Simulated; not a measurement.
Values are calculated unless marked as measured or tabulated.
Q: Code: a radial shooting solver on a logarithmic mesh with Libxc functionals. Model: scalar-relativistic Kohn-Sham, LDA (Slater exchange, Perdew-Wang correlation), spin-unpolarised, spherical densities, finite nucleus; Fermi nuclear charge, rms radius of each element as measured or else 0.836 A^(1/3) + 0.57 fm. Response by self-consistent Sternheimer equations with the Hartree and adiabatic LDA kernel, the relativistic mass of each level held fixed and spin-orbit coupling left out. For heavy and open-shell atoms this level of theory can miss by tens of per cent. Estimate the static dipole polarisabilities of Hs ([Rn] 5f14 6d6 7s2) and Ca ([Ar] 4s2) and the C6 coefficients of the three pairs.

A: alpha = 45.95 and 146.5 bohr^3; C6 = 578.7 (Hs-Hs), 922.0 (Hs-Ca), 1953 (Ca-Ca) hartree bohr^6.

Of two timed runs behind this, the shorter took 0.75 s of wall time and the longer 2 s, on one thread (processor not recorded).
